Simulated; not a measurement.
A nudged elastic band was laid between two geometries of AlFH$_{6}$O$_{2}$Si (11 atoms, charge 0, multiplicity 1).

The calculation used an electronic-structure code, RKS B3LYP-D4/cc-pVDZ.

```json
{
  "movable images": "9",
  "climbing image": "yes",
  "spring": "5.0 eV/Å²",
  "optimiser": "quadratic models (default)",
  "start path": "through a guess of the saddle point",
  "force threshold": "0.05 eV/Å",
  "iteration limit": "60",
  "end points": "relaxed"
}
```

Image 0:

```xyz
11
Properties=species:S:1:pos:R:3
Al -0.224 -0.034 0.123
H -0.505 -1.511 0.597
O 1.450 0.611 0.213
H 2.250 0.073 0.229
F -1.156 0.562 -1.169
O -0.444 1.274 1.518
Si 1.088 2.161 1.844
H 2.118 1.365 2.561
H 1.536 3.084 0.774
H 0.477 3.050 2.904
H -1.249 1.665 1.886
```

Image 10:

```xyz
11
Properties=species:S:1:pos:R:3
Al 0.149 0.646 -0.017
H -1.143 -0.946 1.150
O 1.603 -0.189 -0.392
H 1.629 -0.826 -1.117
F -1.242 0.404 -0.946
O 0.156 1.876 1.169
Si 1.003 2.839 2.249
H 1.477 2.018 3.408
H 2.185 3.468 1.580
H 0.088 3.911 2.748
H -0.561 -0.900 1.646
```

(1) What changes between the two ends?

(2) What energy profile does the band end with?

(3) What is the geometry of the highest image?

The band took 18 iterations and roughly 10 core-minutes.

Answers

(1) Bonds broken: Al1–H2, O6–H11. Bonds formed: H2–H11. AlFH6O2Si becomes AlFH4O2Si + H2.

(2) The run converged. The highest image is number 5 of 0 to 10, 0.91 eV above the first end and 0.97 eV above the last; the last end lies 0.06 eV below the first. A structure lower than the first end lies on the path between it and the top, so the climb from that side starts below the end, which may itself be a saddle point or a shallow side well. A vibrational analysis at the climbing image gives one clearly imaginary mode, 1227i cm⁻¹: a first-order saddle point. The orbitals stay closed-shell, which can raise the energy where a bond breaks towards radicals; this wasn't checked here.

| image | path coordinate (Å) | energy (eV) | Al1–H2 (Å) | O6–H11 (Å) | H2–H11 (Å) |
| --- | --- | --- | --- | --- | --- |
| 0 | 0.00 | 0.00 | 1.58 | 0.97 | 3.51 |
| 1 | 0.78 | -0.01 | 1.57 | 0.97 | 3.39 |
| 2 | 1.56 | 0.04 | 1.58 | 0.97 | 2.95 |
| 3 | 2.33 | 0.16 | 1.59 | 0.97 | 2.54 |
| 4 | 3.11 | 0.33 | 1.60 | 0.98 | 2.00 |
| 5 | 3.88 | 0.91 | 1.76 | 1.22 | 1.08 |
| 6 | 4.40 | 0.27 | 2.04 | 1.76 | 0.80 |
| 7 | 4.93 | -0.01 | 2.31 | 2.23 | 0.77 |
| 8 | 5.45 | -0.05 | 2.38 | 2.57 | 0.77 |
| 9 | 5.97 | -0.06 | 2.36 | 2.84 | 0.77 |
| 10 | 6.49 | -0.06 | 2.36 | 2.91 | 0.77 |

(3) 
```xyz
11
Properties=species:S:1:pos:R:3
Al 0.011 0.237 -0.014
H -0.826 -0.571 1.302
O 1.639 -0.280 -0.242
H 1.947 -0.629 -1.087
F -1.033 0.498 -1.319
O -0.102 1.479 1.365
Si 0.880 2.565 2.263
H 1.802 1.784 3.139
H 1.646 3.391 1.287
H -0.023 3.416 3.089
H -0.598 0.411 1.695
```

The run took 4.9 min on 2 threads of Intel(R) Xeon(R) 6975P-C (Granite Rapids), on a shared host, peak memory 0.28 GiB.
